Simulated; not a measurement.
Neutral radium, configuration [Rn] 7s2. Calculated with a radial shooting solver on a logarithmic mesh with Libxc functionals: Dirac Kohn-Sham, BLYP, spin-unpolarised, spherical densities, finite nucleus; Fermi nuclear charge, rms radius 5.7211 fm.

Unscreened Slater integrals over Kohn-Sham orbitals (hartree). Large and small components are both included.

| integral | value |
|---|---|
| F0(7s1/2,7s1/2) | 0.19024 |
| F0(7s1/2,6p3/2) | 0.23457 |
| G1(7s1/2,6p3/2) | 0.026481 |
| F0(7s1/2,6p1/2) | 0.23788 |
| G1(7s1/2,6p1/2) | 0.015949 |
| F0(7s1/2,6s1/2) | 0.24081 |
| G0(7s1/2,6s1/2) | 0.0089415 |
| F0(6p3/2,6p3/2) | 0.41314 |
| F2(6p3/2,6p3/2) | 0.22432 |
| F0(6p3/2,6p1/2) | 0.43795 |
| G2(6p3/2,6p1/2) | 0.22722 |
| F0(6p3/2,6s1/2) | 0.46001 |
| G1(6p3/2,6s1/2) | 0.27113 |
| F0(6p1/2,6p1/2) | 0.46967 |
| F0(6p1/2,6s1/2) | 0.49889 |
| G1(6p1/2,6s1/2) | 0.33870 |
| F0(6s1/2,6s1/2) | 0.53594 |

Time and hardware: the calculation behind this took 0.13 s of wall time on one thread (processor not recorded).
